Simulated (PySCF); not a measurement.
Worked example: oscillator strength and radiative lifetime

In(H)2(OH)(HOMe) (CH₇InO₂), SMILES OC.[InH2][OH] (of its parts, which are bonded in the computed structure), neutral, multiplicity 1.

Geometry: B3LYP-D3(BJ)/def2-SVP. The structure was generated by enumeration; whether it is a known compound was not checked. The def2 effective core potentials stand for the cores of In; spin–orbit coupling is left out.

TDA-PBE/def2-SVPD (PySCF) puts the first singlet state with f over 0.02 at 5.51 eV (vertical), with the transition dipole (0.538, -0.232, -0.030) in atomic units.

**Question.** Find the oscillator strength, the wavelength and the radiative lifetime that this transition would have in vacuum if emission retraced absorption.

**Answer.** 
|μ|² = 0.3442 au, so |μ| = 1.49 D. ΔE = 5.51/27.211 = 0.2025 hartree. f = (2/3) ΔE |μ|² = 0.046 (the program prints 0.046).
λ = 1239.84/5.51 = 225 nm; ν = 44441 cm⁻¹.
Einstein's coefficient A = 0.6670 ν² f s⁻¹ (ν in cm⁻¹) = 6.1e7 s⁻¹, so τ = 1/A = 16 ns. This state is S3; the lower singlets have f = 0.013, 0.007. The figure is the radiative limit of this one transition; relaxation, internal conversion, crossing to triplets and a medium change what is measured.
